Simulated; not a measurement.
Q: Name a neutral molecule of C, F, Si and H with HOMO–LUMO gap (PBE/def2-TZVPP) between 5.15 and 5.45 eV and HOMO–LUMO gap (PBE0/def2-TZVPP) between 7.25 and 7.55 eV (PBE0-D4/def2-TZVP geometry).

A: `C=C(F)[SiH3]` (5.20 eV, 7.40 eV); `FC1([SiH3])C=C1` (5.21 eV, 7.47 eV); `CC1=C(F)[SiH2]1` (5.39 eV, 7.40 eV); `C[Si@H]1C[C@H]1F` (5.25 eV, 7.32 eV); `C=C([SiH3])CF` (5.29 eV, 7.42 eV); `FC/C=C/[SiH3]` (5.25 eV, 7.38 eV). Other molecules can fit too; these were computed, each in one conformer that needn't be the lowest.

Wall-clock times of runs on species here: PBE0-D4/def2-TZVP vibrational analysis (2 runs), 94 s to 2.7 min each. They ran on 2 to 4 threads of Arm Neoverse V1 or Arm Neoverse V2. Shared hosts; development build.
